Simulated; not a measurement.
Series: H-ended zinc-blende BN [110] rods of face-fused cages. All species are isolated molecules in the gas phase. Each species was relaxed from one start; no search for lower structures was made at this level. All members: neutral, multiplicity 1, run as closed shells. The rods are strongly polar: from 2 to 10 cages the dipole grows from 13 to 57 D and the HOMO–LUMO gap closes from 3.69 eV to almost zero (0.13 eV at 8 cages, under 0.001 eV at 10). For the longest rods the closed shell may therefore not be the lowest state, and the trend should not be extrapolated to an infinite rod. Level: PBE-D3(BJ)/def2-SVP.  The ionisation energy is E(N − 1 electrons) − E(N electrons) at the parent's geometry.

```json
[
 {"species": "B23N23H52 rod of 10 cages", "n (atoms other than H)": "46", "1/n": "0.0217", "vertical ionisation energy (Delta-SCF) (eV)": "5.06"},
 {"species": "B19N19H44 rod of 8 cages", "n (atoms other than H)": "38", "1/n": "0.0263", "vertical ionisation energy (Delta-SCF) (eV)": "withheld"},
 {"species": "B15N15H36 rod of 6 cages", "n (atoms other than H)": "30", "1/n": "0.0333", "vertical ionisation energy (Delta-SCF) (eV)": "5.90"},
 {"species": "B11N11H28 rod of 4 cages", "n (atoms other than H)": "22", "1/n": "0.0455", "vertical ionisation energy (Delta-SCF) (eV)": "6.49"},
 {"species": "B7N7H20 rod of 2 cages", "n (atoms other than H)": "14", "1/n": "0.0714", "vertical ionisation energy (Delta-SCF) (eV)": "7.36"}
]
```

Problem. Fit vertical ionisation energy (Delta-SCF) = a + b·x to the 4 complete rows by least squares, with x = 1/n. Give a, b and the rms residual, and predict the withheld value.

Solution. Means of the 4 rows: x̄ = 0.042975, ȳ = 6.2025 eV. Σ(x − x̄)² = 0.0013606 and Σ(x − x̄)(y − ȳ) = 0.060861, so b = 44.731 and a = ȳ − b·x̄ = 4.280 eV. The rms residual is 0.156 eV. At x = 0.0263 the line gives 5.46 eV. The run for B19N19H44 rod of 8 cages gave 5.47 eV, so the line is off by 0.01 eV, within twice the rms residual.

Codes: unnamed code.
